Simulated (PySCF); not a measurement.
PySCF 2.14.0 with density-fitted response routines calculation with PBE0/pcSseg-1 with gauge-including orbitals and structure optimised with GFN2-xTB; no solvent, no relativistic terms, averaged over atoms made equivalent by symmetry, fast rotation or ring inversion, one conformer.

δ = σ(ref) − σ, references computed at the same level: 1H, 13C against TMS. Shifts are as computed. Against solution values, carbons near 30 ppm lie about +3 ppm off and those near 130 ppm about +5 ppm; carbons on Cl a further +6 ppm. Of 1211 compounds with measured shifts, 218 miss one by over three times the rms of a fit or turn the order of signals round; such compounds aren't used in these exercises. Carbons bonded to Cl come out too deshielded. OH and NH positions are gas-phase values without hydrogen bonding to other molecules.

(1) Order these molecules by the shift of their most shielded carbon, lowest δ first.
A. CC1=CCC1=O
B. OCC=C1C=C1
C. FC1=CC=C[Si@]1(F)Cl

(2) Order these molecules by the shift of their most deshielded carbon, lowest δ first.
A. FC(F)=CCl
B. FC1=CC=C[Si@]1(F)Cl
C. CC1=CCC1=O
D. OCC=C1C=C1

(3) How many 13C and 1H signals does each give (equivalence by symmetry and fast rotation, but not about amide C–N or C=N bonds)? `FC1=CC=C[Si@]1(F)Cl`, `OCC=C1C=C1`, `CC1=CCC1=O`, `FC(F)=CCl`

Answers

(1) A (12.9 ppm, allylic methyl carbon), B (69.7 ppm, allylic sp3 CH2 bonded to O), C (119.0 ppm, alkene CH).

(2) D (142.7 ppm, alkene CH), A (172.2 ppm, fully substituted alkene carbon), B (180.5 ppm, fully substituted alkene carbon), C (193.1 ppm, ketone carbonyl carbon).

(3) FC1=CC=C[Si@]1(F)Cl: 4 C, 3 H; OCC=C1C=C1: 5 C, 5 H; CC1=CCC1=O: 5 C, 3 H; FC(F)=CCl: 2 C, 1 H.

Cost: 4 timed runs behind this (PBE0/pcSseg-1 NMR shielding; inputs of 6 to 12 atoms) took 4.5 to 24 s of wall time each, on one thread of Arm Neoverse N1 or Arm Neoverse V1 (where recorded). Some hosts were shared with other jobs.
